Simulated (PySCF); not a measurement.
**Gas-phase basicity (−ΔG): calculation against experiment**

Computed at ωB97X-D3(BJ)/def2-TZVP // PBE0-D3(BJ)/def2-SVP with PySCF (density fitting, grid level 2). Thermal corrections: PBE0-D3(BJ)/def2-SVP frequencies, unscaled, ideal gas at 298.15 K and 1 bar, quasi-RRHO entropy.

```
                                molecule  computed / kJ/mol  measured / kJ/mol  difference
                          water, O (H2O)                670                660          10
            vinyl fluoride, C=CF (C2H3F)                697                700          -3
                   Fc1cccc(F)c1 (C6H4F2)                747                722          25
3-chloropropionitrile, N#CCCCl (C3H4ClN)                748                742           6
           acetic acid, CC(=O)O (C2H4O2)                769                753          16
                          CC(C)S (C3H8S)                788                772          15
                            NC=O (CH3NO)                796                791           5
   methyl propionate, CCC(=O)OC (C4H8O2)                795                799          -5
                thietane, C1CSC1 (C3H6S)                814                805           9
            methoxyethene, C=COC (C3H6O)                838                830           8
                      CCP(CC)CC (C6H15P)                970                952          18
```

Measured values: NIST Chemistry WebBook, evaluated or the median of agreeing entries. Evaluated proton affinities, basicities and acidities carry uncertainties of about 8 kJ/mol, some more. Mean signed difference 9.5 kJ/mol, mean absolute 10.9 kJ/mol, over these rows.

Q: What do calculation and experiment give for propionaldehyde, `CCC=O` (C3H6O)?

A: Computed 767 kJ/mol, measured 754 kJ/mol.

Differences come from unrounded values, so a last digit can differ from that of the printed terms.

Timing: 12 timed runs behind this (inputs of 3 to 22 atoms) took 5.2 s to 56 min of wall time each (median 3.8 min), on one thread of various AMD EPYC, Arm Neoverse and Intel Xeon processors. The hosts were shared with other jobs, which can slow a run.
